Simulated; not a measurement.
Nudged elastic band run: ClH4InO2

Input:

```yaml
crystal:
  periodic: [false, false, false]
  atoms:
    - { symbol: In, position_ang: [-0.029323, -0.448715, -0.02144] }
    - { symbol: Cl, position_ang: [0.052765, -1.051237, 2.251652] }
    - { symbol: O, position_ang: [1.64077, -0.288261, -1.036038] }
    - { symbol: H, position_ang: [2.459618, -0.451284, -0.594125] }
    - { symbol: O, position_ang: [-1.769782, -0.203779, -0.890451] }
    - { symbol: H, position_ang: [-2.555094, -0.32688, -0.380064] }
    - { symbol: H, position_ang: [0.069886, 2.422017, 0.579068] }
    - { symbol: H, position_ang: [0.091662, 2.151239, 1.276099] }
basis:
  gaussian: { orbitals: def2-SVP }
hamiltonian:
  xc: hf
neb:
  order_check: false
  images: 7
  f_tol: 0.03
  max_iterations: 60
  final_atoms:
    - { symbol: In, position_ang: [0.38290912, 1.03068913, -0.24509793] }
    - { symbol: Cl, position_ang: [-0.18697149, -0.02522949, 2.620157] }
    - { symbol: O, position_ang: [1.75983486, -0.12852843, -1.06282126] }
    - { symbol: H, position_ang: [1.63660315, -1.06211758, -1.12391507] }
    - { symbol: O, position_ang: [-1.39619931, 0.07432068, -0.04898347] }
    - { symbol: H, position_ang: [-1.70252114, -0.56297707, -0.67515709] }
    - { symbol: H, position_ang: [0.54413614, 2.70114679, 0.03708642] }
    - { symbol: H, position_ang: [-1.07728934, -0.22420403, 1.6834324] }
  initial_path:
    images:
      - { positions_ang: [[-0.029323, -0.448715, -0.02144], [0.052765, -1.051237, 2.251652], [1.64077, -0.288261, -1.036038], [2.459618, -0.451284, -0.594125], [-1.769782, -0.203779, -0.890451], [-2.555094, -0.32688, -0.380064], [0.069886, 2.422017, 0.579068], [0.091662, 2.151239, 1.276099]] }
      - { positions_ang: [[-0.02223292, -0.33538071, -0.01778847], [0.04188245, -0.80858624, 2.38420014], [1.66024901, -0.20819643, -1.0289677], [2.34877266, -0.56727565, -0.74378819], [-1.75930772, -0.14332003, -0.91658033], [-2.47592111, -0.44859039, -0.48768386], [0.07688771, 2.30296139, 0.61059097], [0.09017192, 2.01148805, 1.38471843]] }
      - { positions_ang: [[-0.01514284, -0.22204643, -0.01413694], [0.0309999, -0.56593547, 2.51674828], [1.67972803, -0.12813186, -1.0218974], [2.23792732, -0.68326729, -0.89345138], [-1.74883345, -0.08286105, -0.94270966], [-2.39674822, -0.57030078, -0.59530372], [0.08388942, 2.18390579, 0.64211395], [0.08868184, 1.87173709, 1.49333786]] }
      - { positions_ang: [[-0.00805276, -0.10871214, -0.01048541], [0.02011735, -0.32328471, 2.64929642], [1.69920704, -0.04806729, -1.01482711], [2.12708199, -0.79925894, -1.04311456], [-1.73835917, -0.02240208, -0.96883899], [-2.31757533, -0.69201116, -0.70292357], [0.09089113, 2.06485018, 0.67363692], [0.08719177, 1.73198614, 1.6019573]] }
      - { positions_ang: [[-0.00096268, 0.00462214, -0.00683387], [0.0092348, -0.08063394, 2.78184456], [1.71868605, 0.03199728, -1.00775681], [2.01623665, -0.91525059, -1.19277775], [-1.7278849, 0.0380569, -0.99496832], [-2.23840245, -0.81372155, -0.81054343], [0.09789284, 1.94579458, 0.7051599], [0.08570169, 1.59223518, 1.71057673]] }
      - { positions_ang: [[0.09500527, 0.26113889, -0.06639989], [-0.03981677, -0.06678283, 2.74142267], [1.72897325, -0.00813415, -1.02152292], [1.92132827, -0.95196733, -1.17556208], [-1.6449635, 0.04712284, -0.75847211], [-2.10443212, -0.75103543, -0.77669685], [0.20945366, 2.13463263, 0.53814153], [-0.20504607, 1.13812538, 1.70379065]] }
      - { positions_ang: [[0.19097322, 0.51765564, -0.1259659], [-0.08886834, -0.05293172, 2.70100078], [1.73926046, -0.04826558, -1.03528904], [1.8264199, -0.98868408, -1.15834641], [-1.5620421, 0.05618879, -0.52197589], [-1.97046179, -0.68834931, -0.74285026], [0.32101449, 2.32347068, 0.37112316], [-0.49579383, 0.68401558, 1.69700456]] }
      - { positions_ang: [[0.28694117, 0.77417238, -0.18553192], [-0.13791992, -0.0390806, 2.66057889], [1.74954766, -0.088397, -1.04905515], [1.73151153, -1.02540083, -1.14113074], [-1.47912071, 0.06525474, -0.28547968], [-1.83649146, -0.62566319, -0.70900367], [0.43257531, 2.51230873, 0.20410479], [-0.78654158, 0.22990578, 1.69021848]] }
      - { positions_ang: [[0.38290912, 1.03068913, -0.24509793], [-0.18697149, -0.02522949, 2.620157], [1.75983486, -0.12852843, -1.06282126], [1.63660315, -1.06211758, -1.12391507], [-1.39619931, 0.07432068, -0.04898347], [-1.70252114, -0.56297707, -0.67515709], [0.54413614, 2.70114679, 0.03708642], [-1.07728934, -0.22420403, 1.6834324]] }
```

Command:

```bash
$ dft run input.yaml --threads 1 --pin off --max-ram 2048MiB --backend cpu --events-out ev --progress --plain --runs-dir out
```

Output, in part (warnings, iteration lines, the closing report on the highest movable image, with atoms numbered from 0):

```
NEB end point (image 0): max|allowed force component| = 1.098e-2 eV/Å (the criterion of neb.relax_end_points is 1.000e-2)
NEB end point (image 8): max|allowed force component| = 6.988e-3 eV/Å (the criterion of neb.relax_end_points is 1.000e-2)
NEB iter   1: max|band force component| = 1.113e1 eV/Å  barrier→ = 3.0486 eV  barrier← = 2.5364 eV  Δτ_max = 0.2000 Å  (293 SCF iters)
NEB iter   2: max|band force component| = 5.453e0 eV/Å  barrier→ = 1.7788 eV  barrier← = 1.2665 eV  Δτ_max = 0.2000 Å  (289 SCF iters)
NEB iter   3: max|band force component| = 2.661e0 eV/Å  barrier→ = 1.9706 eV  barrier← = 1.4584 eV  Δτ_max = 0.1982 Å  (259 SCF iters)
NEB iter   4: max|band force component| = 1.311e0 eV/Å  barrier→ = 2.1120 eV  barrier← = 1.5997 eV  Δτ_max = 0.2000 Å  (246 SCF iters)
NEB iter   5: max|band force component| = 2.593e0 eV/Å  barrier→ = 1.8794 eV  barrier← = 1.3672 eV  Δτ_max = 0.1005 Å  (245 SCF iters)
NEB iter   6: max|band force component| = 8.504e-1 eV/Å  barrier→ = 1.6600 eV  barrier← = 1.1478 eV  Δτ_max = 0.1962 Å  (234 SCF iters)
NEB iter   7: max|band force component| = 7.470e-1 eV/Å  barrier→ = 1.5293 eV  barrier← = 1.0171 eV  Δτ_max = 0.1948 Å  (231 SCF iters)
NEB iter   8: max|band force component| = 8.541e-1 eV/Å  barrier→ = 1.2532 eV  barrier← = 0.7409 eV  Δτ_max = 0.0997 Å  (236 SCF iters)
NEB iter   9: max|band force component| = 1.630e0 eV/Å  barrier→ = 1.2305 eV  barrier← = 0.7182 eV  CI = image 3  Δτ_max = 0.1988 Å  (206 SCF iters)
NEB iter  10: max|band force component| = 1.575e0 eV/Å  barrier→ = 1.3920 eV  barrier← = 0.8798 eV  CI = image 3  Δτ_max = 0.1952 Å  (234 SCF iters)
NEB iter  11: max|band force component| = 1.348e0 eV/Å  barrier→ = 1.5653 eV  barrier← = 1.0531 eV  CI = image 3  Δτ_max = 0.2000 Å  (225 SCF iters)
NEB iter  12: max|band force component| = 1.322e0 eV/Å  barrier→ = 2.0331 eV  barrier← = 1.5208 eV  CI = image 3  Δτ_max = 0.2000 Å  (218 SCF iters)
NEB iter  13: max|band force component| = 9.471e-1 eV/Å  barrier→ = 1.9475 eV  barrier← = 1.4353 eV  CI = image 3  Δτ_max = 0.2000 Å  (248 SCF iters)
NEB iter  14: max|band force component| = 8.466e-1 eV/Å  barrier→ = 1.9448 eV  barrier← = 1.4325 eV  CI = image 3  Δτ_max = 0.2000 Å  (249 SCF iters)
NEB iter  15: max|band force component| = 2.856e-1 eV/Å  barrier→ = 1.9337 eV  barrier← = 1.4215 eV  CI = image 3  Δτ_max = 0.2000 Å  (241 SCF iters)
NEB iter  16: max|band force component| = 3.367e-1 eV/Å  barrier→ = 1.9237 eV  barrier← = 1.4114 eV  CI = image 3  Δτ_max = 0.0998 Å  (208 SCF iters)
NEB iter  17: max|band force component| = 3.163e-1 eV/Å  barrier→ = 1.9194 eV  barrier← = 1.4071 eV  CI = image 3  Δτ_max = 0.1006 Å  (211 SCF iters)
NEB iter  18: max|band force component| = 3.346e-1 eV/Å  barrier→ = 1.9117 eV  barrier← = 1.3995 eV  CI = image 3  Δτ_max = 0.0500 Å  (215 SCF iters)
NEB iter  19: max|band force component| = 1.856e-1 eV/Å  barrier→ = 1.9076 eV  barrier← = 1.3954 eV  CI = image 3  Δτ_max = 0.0500 Å  (208 SCF iters)
NEB iter  20: max|band force component| = 1.280e-1 eV/Å  barrier→ = 1.9035 eV  barrier← = 1.3912 eV  CI = image 3  Δτ_max = 0.0502 Å  (229 SCF iters)
NEB iter  21: max|band force component| = 1.413e-1 eV/Å  barrier→ = 1.8995 eV  barrier← = 1.3872 eV  CI = image 3  Δτ_max = 0.0503 Å  (242 SCF iters)
NEB iter  22: max|band force component| = 2.409e-1 eV/Å  barrier→ = 1.8959 eV  barrier← = 1.3836 eV  CI = image 3  Δτ_max = 0.0251 Å  (234 SCF iters)
NEB iter  23: max|band force component| = 1.370e-1 eV/Å  barrier→ = 1.8941 eV  barrier← = 1.3819 eV  CI = image 3  Δτ_max = 0.0501 Å  (230 SCF iters)
NEB iter  24: max|band force component| = 1.183e-1 eV/Å  barrier→ = 1.8911 eV  barrier← = 1.3788 eV  CI = image 3  Δτ_max = 0.0996 Å  (229 SCF iters)
NEB iter  25: max|band force component| = 9.149e-2 eV/Å  barrier→ = 1.8888 eV  barrier← = 1.3766 eV  CI = image 3  Δτ_max = 0.0994 Å  (247 SCF iters)
NEB iter  26: max|band force component| = 8.877e-2 eV/Å  barrier→ = 1.8885 eV  barrier← = 1.3763 eV  CI = image 3  Δτ_max = 0.0990 Å  (246 SCF iters)
NEB iter  27: max|band force component| = 7.545e-2 eV/Å  barrier→ = 1.8886 eV  barrier← = 1.3763 eV  CI = image 3  Δτ_max = 0.0985 Å  (236 SCF iters)
NEB iter  28: max|band force component| = 8.676e-2 eV/Å  barrier→ = 1.8884 eV  barrier← = 1.3761 eV  CI = image 3  Δτ_max = 0.0497 Å  (234 SCF iters)
NEB iter  29: max|band force component| = 7.873e-2 eV/Å  barrier→ = 1.8884 eV  barrier← = 1.3761 eV  CI = image 3  Δτ_max = 0.0500 Å  (233 SCF iters)
NEB iter  30: max|band force component| = 6.018e-2 eV/Å  barrier→ = 1.8884 eV  barrier← = 1.3761 eV  CI = image 3  Δτ_max = 0.0497 Å  (233 SCF iters)
NEB iter  31: max|band force component| = 4.803e-2 eV/Å  barrier→ = 1.8884 eV  barrier← = 1.3761 eV  CI = image 3  Δτ_max = 0.0497 Å  (236 SCF iters)
NEB iter  32: max|band force component| = 3.310e-2 eV/Å  barrier→ = 1.8884 eV  barrier← = 1.3761 eV  CI = image 3  Δτ_max = 0.0498 Å  (230 SCF iters)
NEB iter  33: max|band force component| = 2.279e-2 eV/Å  barrier→ = 1.8884 eV  barrier← = 1.3761 eV  CI = image 3  Δτ_max = 0.0000 Å  (567 SCF iters)
Total energy: -21781.72874159 eV, -800.4637670675 hartree
Atom 0 at     0.083684     0.248793    -0.136754 Å, force    -0.000144     0.000105     0.000466 eV/Å
Atom 1 at    -0.062763     0.027343     2.532722 Å, force    -0.000059     0.000226     0.000205 eV/Å
Atom 2 at     1.901238    -0.100263    -0.790833 Å, force     0.000758    -0.000022    -0.000166 eV/Å
Atom 3 at     2.039264    -0.811887    -1.396713 Å, force    -0.000484     0.000155    -0.000024 eV/Å
Atom 4 at    -1.561158    -0.435113    -0.968545 Å, force    -0.000178    -0.000273    -0.000388 eV/Å
Atom 5 at    -2.387544    -0.365898    -0.516908 Å, force     0.000050     0.000112     0.000043 eV/Å
Atom 6 at    -0.013314     1.914834     0.778615 Å, force     0.000013    -0.000338     0.000418 eV/Å
Atom 7 at    -0.038905     1.325291     1.683117 Å, force     0.000045     0.000036    -0.000553 eV/Å
Dipole moment:    -0.256902     0.134882    -0.147644 e Å
```

It converged. The profile has 2 maxima (images 1, 3) with wells between them (image 2): this band takes more than one step, which may be the mechanism or a detour left from its start path. Neighbouring images differ by up to 1.9 eV, so the band resolves the path poorly. A vibrational analysis at the climbing image gives one clearly imaginary mode, 1611i cm⁻¹: a first-order saddle point. The orbitals stay closed-shell, which can raise the energy where a bond breaks towards radicals; this wasn't checked here.

Final band (atoms are numbered from 1 in the order of the input):

| image | path coordinate (Å) | energy (eV) | In1–Cl2 (Å) | H7–H8 (Å) | In1–H7 (Å) |
| --- | --- | --- | --- | --- | --- |
| 0 | 0.00 | 0.00 | 2.35 | 0.75 | 2.93 |
| 1 | 2.11 | 0.10 | 2.35 | 0.75 | 3.31 |
| 2 | 4.23 | 0.00 | 2.34 | 0.75 | 2.94 |
| 3 | 6.34 | 1.89 | 2.68 | 1.08 | 1.90 |
| 4 | 7.37 | 0.84 | 3.10 | 2.26 | 1.73 |
| 5 | 8.39 | 0.81 | 3.17 | 3.04 | 1.72 |
| 6 | 9.42 | 0.73 | 3.17 | 3.58 | 1.71 |
| 7 | 10.45 | 0.65 | 3.15 | 3.84 | 1.71 |
| 8 | 11.48 | 0.51 | 3.11 | 3.73 | 1.70 |

Run time: 7.9 min on 1 thread of Arm Neoverse V2, with other jobs on the host, peak memory 0.19 GiB.
